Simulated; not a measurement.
Consider the formal exchange of groups at the Si–N bond: `C[SiH](C)[N]([GeH3])[SiH2]Cl` + `CCI` → `C[SiH](C)I` + `CC[N]([GeH3])[SiH2]Cl`.

Calculated with an electronic-structure code (gas phase, PBE0-D4/def2-TZVP geometries, no zero-point term in ΔE). CCSD(T)/CBS adds triple-zeta CCSD(T) − MP2 to the extrapolated MP2 energy (def2 sets, frozen cores). DFT in def2-TZVPP. Elements past krypton have def2 core potentials. For Ge, I outer-core shells are correlated without core-valence functions, which leaves a few kJ/mol of doubt a bond. Scalar relativity is left out up to krypton. Each species was taken in one conformer, which may not be the lowest.

`C[SiH](C)[N]([GeH3])[SiH2]Cl`:

```xyz
19

C    -1.768   -1.465    0.306
Si   -0.307   -0.451    0.869
C     1.210   -1.523    1.038
N    -0.023    0.854   -0.261
Ge    1.140    2.213    0.250
Si   -0.548    0.824   -1.880
Cl    0.394   -0.659   -2.976
H    -2.675   -0.863    0.226
H    -1.955   -2.261    1.033
H    -1.583   -1.939   -0.661
H    -0.608    0.170    2.192
H     1.461   -1.979    0.077
H     1.044   -2.322    1.765
H     2.074   -0.943    1.373
H     2.295    2.304   -0.761
H     0.375    3.545    0.298
H     1.667    1.842    1.644
H    -0.199    2.114   -2.522
H    -1.994    0.538   -2.008
```

`CCI`:

Z-matrix (Å, degrees):
```
C
C 1 1.507
H 1 1.091 2 111.5
H 1 1.095 2 109.4 3 119.5
H 1 1.091 2 111.5 3 -121.0
I 2 2.149 1 112.1 3 60.5
H 2 1.088 1 112.7 3 178.4
H 2 1.088 1 112.7 3 -57.4
```

`C[SiH](C)I`:

Z-matrix (Å, degrees):
```
C
Si 1 1.862
H 1 1.092 2 110.7
H 1 1.094 2 109.9 3 -119.8
H 1 1.091 2 110.9 3 120.3
C 2 1.862 1 112.6 3 58.6
I 2 2.461 1 108.5 3 -61.5
H 2 1.486 1 110.7 3 -177.0
H 6 1.094 2 109.9 1 61.3
H 6 1.092 2 110.7 1 -58.5
H 6 1.091 2 111.0 1 -178.8
```

`CC[N]([GeH3])[SiH2]Cl`:

Z-matrix (Å, degrees):
```
C
C 1 1.519
H 1 1.093 2 111.4
H 1 1.092 2 110.8 3 -120.1
H 1 1.093 2 110.4 3 119.7
N 2 1.464 1 114.1 3 60.9
H 2 1.097 1 109.7 3 -61.7
H 2 1.096 1 109.4 3 -177.5
Si 6 1.700 2 119.5 1 96.1
Ge 6 1.851 2 116.8 1 -74.0
Cl 9 2.075 6 114.1 2 -77.0
H 9 1.479 6 109.1 2 164.7
H 9 1.482 6 109.5 2 40.2
H 10 1.533 6 107.2 2 -168.0
H 10 1.540 6 111.9 2 71.2
H 10 1.539 6 106.4 2 -48.0
```

| level | ΔE (eV) |
| --- | --- |
| PBE-QIDH | -0.03 |
| CCSD/def2-SVP | -0.14 |

Task: What does CCSD(T)/CBS give? (Best estimate.)

Result: Computed: +0.05 eV. The listed levels differ from it by -0.08, -0.19 eV.

Largest T1 diagnostic among the species: 0.011.

In def2-TZVPP, CCSD(T) changes the Hartree–Fock value by +0.11 eV (the triples alone add +0.02 eV) and MP2 changes it by +0.10 eV. The D4 term adds +0.08 eV with B3LYP and +0.04 eV with PBE0; it sums over pairs of atoms, weighted by their polarisabilities, and B3LYP, whose exchange is more repulsive, gets the larger term. At CCSD(T), def2-SVP lies −0.17 eV from the extrapolated value and def2-TZVPP +0.02 eV.

B3LYP here is the variant with VWN-RPA as its local correlation; programs differ in this.

CCSD(T)/CBS has its own doubt, a few kJ/mol and more with outer-core shells, so smaller differences from it don't rank the levels.

Wall times of runs on species here (8 to 19 atoms): PBE0-D4/def2-TZVPP single point (4 runs), 1.5 to 9.5 s each on 3 to 4 threads, plus one NVIDIA H100 GPU for 2 of the runs; CCSD(T)/def2-SVP single point (4 runs), 1.9 to 7 s each on 3 to 4 threads, plus one NVIDIA H100 GPU for 2 of the runs; PBE0-D4/def2-TZVP relaxation (4 runs), 8.5 s to 2.1 min each on 3 to 4 threads, plus one NVIDIA H100 GPU for 2 of the runs; CCSD(T)/def2-TZVPP single point (4 runs), 7 s to 3.8 min each on 3 to 4 threads, plus one NVIDIA H100 GPU for 2 of the runs; PBE0-D4/def2-TZVP vibrational analysis (3 runs), 51 s to 2.9 min each on 3 to 4 threads, plus one NVIDIA H100 GPU for one of the runs. They ran on AMD EPYC 7R13 or Arm Neoverse V2 (where recorded). Some hosts and some GPUs were shared, so the times are rough. The program was a development build.
